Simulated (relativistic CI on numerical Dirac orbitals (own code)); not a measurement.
# Radial parameters of Sg¹⁶⁺

Method of calculation: Dirac-Coulomb-Breit CI, separate exchange-only KLI orbitals for each configuration, a model potential for QED, unscaled Slater integrals (own radial code, finite nucleus).

Slater integrals F^k, G^k are unscaled and averaged over j, outside the closed core [Xe] 4f14 5d10 6p6; ζ comes from projecting the Hamiltonian with its Breit term on Σ l·s of the shell.

- 5f4 6s2: F^2(5f,5f) = 141130, F^4(5f,5f) = 95366, F^6(5f,5f) = 71427, ζ(5f) = 11335 cm⁻¹; <r>(5f) = 0.7248, <r^2>(5f) = 0.6 (bohr units).
- 5f6: F^2(5f,5f) = 139730, F^4(5f,5f) = 94344, F^6(5f,5f) = 70620, ζ(5f) = 11022 cm⁻¹; <r>(5f) = 0.7321, <r^2>(5f) = 0.6125 (bohr units).
- 5f5 6s: F^2(5f,5f) = 140430, F^4(5f,5f) = 94856, F^6(5f,5f) = 71024, ζ(5f) = 11177, G^3(5f,6s) = 56159 cm⁻¹; <r>(5f) = 0.7284, <r^2>(5f) = 0.6062, <r>(6s) = 0.9568, <r^2>(6s) = 1.015 (bohr units).

Averages of the first 10 configurations, taken without configuration mixing, which lowers the lowest level and can move excited configurations by several eV; other configurations of the list can lie among them:

| Configuration | Parity | States | Average energy above the lowest level (eV) |
| --- | --- | --- | --- |
| 5f4 6s2 | even | 1001 | 15.6 |
| 5f6 | even | 3003 | 97.6 |
| 5f5 6s | odd | 4004 | 55.5 |
| 5f3 6s2 5g | odd | 6552 | 178.9 |
| 5f2 6s2 6d2 | even | 4095 | 234.8 |
| 5f3 6s2 6d | odd | 3640 | 122.8 |
| 5f3 6s2 7s | odd | 728 | 162.9 |
| 5f3 6s2 6f | even | 5096 | 191.0 |
| 5f2 6s2 7s2 | even | 91 | 319.2 |
| 5f4 7s2 | even | 1001 | 390.5 |

The calculation behind this took 4.6 s on one thread (processor not recorded).
